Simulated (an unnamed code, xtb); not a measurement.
## CHGeO: which of two structures lies lower

Structure I: a doublet given by its coordinates. Structure II: a doublet given by its coordinates. Both are gas-phase species (loosely bound parts included), relaxed with PBE0-D3(BJ)/def2-SVP.

I (Å):

```yaml
atoms:
  - { symbol: C, position_ang: [-0.0440, 0.4279, -0.1368] }
  - { symbol: Ge, position_ang: [-0.7707, -0.8739, -1.3358] }
  - { symbol: O, position_ang: [1.0121, -0.2374, -0.1336] }
  - { symbol: H, position_ang: [-0.1367, 1.3615, 0.4581] }
```

Close contacts (Å): C1–Ge2 1.91, C1–O3 1.25, Ge2–O3 2.24, C1–H4 1.11.

II (Å):

```xyz
4

C    -3.0601    0.6012   -0.0445
Ge   -0.8501    0.5270    1.0612
O    -3.4036   -0.0698    0.8197
H    -0.6621   -0.8322    0.2390
```

Close contacts (Å): C1–Ge2 2.47, C1–O3 1.15, Ge2–H4 1.60.

Energies in hartree; the thermal terms are from PBE0-D3(BJ)/def2-SVP harmonic frequencies (ideal gas, rigid rotor, one conformer each, 298.15 K, 1 atm) and include the zero-point energy:

|  | I | II |
| --- | --- | --- |
| E, CCSD(T)/def2-TZVP | −2189.284973 | −2189.274370 |
| zero-point energy | 0.016949 | 0.011232 |
| H(298 K) − E | 0.021501 | 0.017155 |
| G(298 K) − E | −0.010237 | −0.017982 |

Task: Work out ΔE, ΔE₀, ΔH and ΔG for I → II in kcal/mol (1 Eh = 627.51 kcal/mol) and the equilibrium ratio [II]/[I].

Result: 1. ΔE = −2189.274370 − (−2189.284973) = +0.010603 Eh = +6.65 kcal/mol.
2. ΔE₀ = ΔE + ΔZPE = +0.010603 + (−0.005717) Eh = +3.07 kcal/mol.
3. ΔH = ΔE + (−0.004346) Eh = +3.93 kcal/mol.
4. ΔG = ΔE + (−0.007745) Eh = +1.79 kcal/mol, so ΔS = (ΔH − ΔG)/T = +29.9 J/(mol K).
5. kT = 0.9442 mEh, so K = [II]/[I] = exp(−ΔG/kT) = exp(−3.03) ≈ 0.048.

Structure I is favoured at this temperature. An error of 1 kcal/mol in ΔG would change K by a factor of 5.4. HF/def2-TZVP gave ΔE the other sign. Mirror images and further conformers aren't counted.

Other levels gave ΔE = +13.5 (PBE0-D3(BJ)/def2-SVP); −2.0 (HF/def2-TZVP); +5.0 (MP2/def2-TZVP) kcal/mol. Open shells are spin-unrestricted, with notable spin contamination. The correlated steps freeze 11 core orbitals; the filled d shell of Ge is correlated, in a basis made for valence electrons. Programs: unnamed code.

The unnamed code was a development build.
